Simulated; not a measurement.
**Relative stability**

The two ends of one reaction step of CH$_{4}$F$_{2}$OSi, closed shell (PBE0-D4/def2-TZVP).

A:

```
9
angstrom
Si -1.1929 0.0845 0.9180
C 0.9323 -0.0703 -0.8150
O -2.4004 0.0322 0.0236
H -0.1587 -0.0835 -0.9871
F -0.4748 1.3672 1.4652
F -0.5816 -1.1018 1.7438
H 1.2342 -0.2942 0.2097
H 1.3045 0.9125 -1.0954
H 1.3374 -0.8466 -1.4629
```

B:

```csv
atom,x (Å),y (Å),z (Å)
Si1,-0.4625,0.0210,0.4036
C2,1.2112,-0.0573,-0.3347
O3,-1.5800,0.0776,-0.7689
H4,-2.5089,0.1223,-0.5380
F5,-0.6105,1.2848,1.3567
F6,-0.7309,-1.2275,1.3504
H7,1.9731,-0.0978,0.4460
H8,1.3973,0.8224,-0.9537
H9,1.3113,-0.9455,-0.9615
```

Computed with an electronic-structure code (basis: def2-TZVPP); correlated methods freeze the cores. B3LYP uses VWN-RPA correlation.

Problem. Which structure is lower at CCSD(T), and by how much? (To be estimated.)

Solution. By the calculation: B, by 2.363 eV (electronic energy, against the other). By their contacts, A is a complex of SiOF₂ ([O][Si]([F])[F]) + CH₄ and B is CH₄F₂OSi ([CH3][Si]([OH])([F])[F]).

All methods give the same order:

| method | E(B) − E(A) (eV) |
| --- | --- |
| SPW92 | -2.354 |
| PBE-D4 | -2.148 |
| BLYP-D4 | -2.035 |
| r2SCAN-D4 | -2.299 |
| B97M-V | -2.301 |
| PBE0-D4 | -2.420 |
| B3LYP-D4 | -2.277 |
| r2SCAN0-D4 | -2.495 |
| BHLYP-D4 | -2.550 |
| CAM-B3LYP-D4 | -2.411 |
| wB97X-V | -2.429 |
| wB97M-V | -2.377 |
| B2PLYP | -2.277 |
| PBE-QIDH | -2.496 |
| RPA on PBE | -2.251 |
| HF | -2.718 |
| MP2 | -2.306 |
| CCSD | -2.448 |
| CCSD(T) | -2.363 |

T1 diagnostic: at most 0.015.

Labels in which every atom is bracketed show which atoms are joined, not bond orders.

For scale, one of the runs: CCSD(T)/def2-TZVPP, 222 basis functions, launched by `dft run in.yaml --threads 4 --pin off --events-out ev --progress --plain --max-ram 9574MiB`. The run took 2.1 min on 4 CPU threads of an Intel Xeon (shared host), with 3.7 GiB of host memory at its peak.
